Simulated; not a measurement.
Compare A (`CN(C)[Si]N`) with its isomer B (`NC(N)=C[SiH3]`).

Isolated molecules relaxed with PBE0-D4/def2-TZVP; ΔE leaves out vibrations. CBS: MP2 limit from def2 TZ/QZ plus the TZ coupled-cluster correction, frozen cores. DFT in def2-TZVPP. B3LYP here is the variant with VWN-RPA as its local correlation; programs differ in this. One conformer a species, not always the lowest.

Which isomer does CCSD(T)/CBS put lower? Give the gap. (Estimate.)

The calculation gave: A, by 21.8 kcal/mol.

Give E(B) − E(A) in kcal/mol with HF/def2-TZVPP, B3LYP, PBE0-D4, B3LYP-D4, r2SCAN-D4, CCSD/def2-TZVPP, CCSD(T)/def2-TZVPP. (Estimate.)

Computed: HF/def2-TZVPP 16.7, B3LYP 19.5, PBE0-D4 18.3, B3LYP-D4 20.3, r2SCAN-D4 16.6, CCSD/def2-TZVPP 22.3, CCSD(T)/def2-TZVPP 22.0. None reverses the order clearly.

Largest T1 diagnostic: 0.013.

The D4 term adds +0.8 kcal/mol with B3LYP and +0.4 kcal/mol with PBE0; it sums over pairs of atoms, weighted by their polarisabilities, and B3LYP, whose exchange is more repulsive, gets the larger term. In def2-TZVPP, CCSD(T) changes the Hartree–Fock value by +5.3 kcal/mol (the triples alone add −0.2 kcal/mol) and MP2 changes it by +4.8 kcal/mol.

Wall times of runs on species here (13 atoms): PBE0-D4/def2-TZVPP single point (2 runs), 3.3 to 4 s each; r2SCAN-D4/def2-TZVPP single point (2 runs), 6 s each; PBE0-D4/def2-TZVP relaxation (2 runs), 41 s each; CCSD(T)/def2-TZVPP single point (2 runs), 4.1 to 4.5 min each. They ran on 4 threads of Arm Neoverse V1. The hosts were shared with other jobs. The program was a development build.
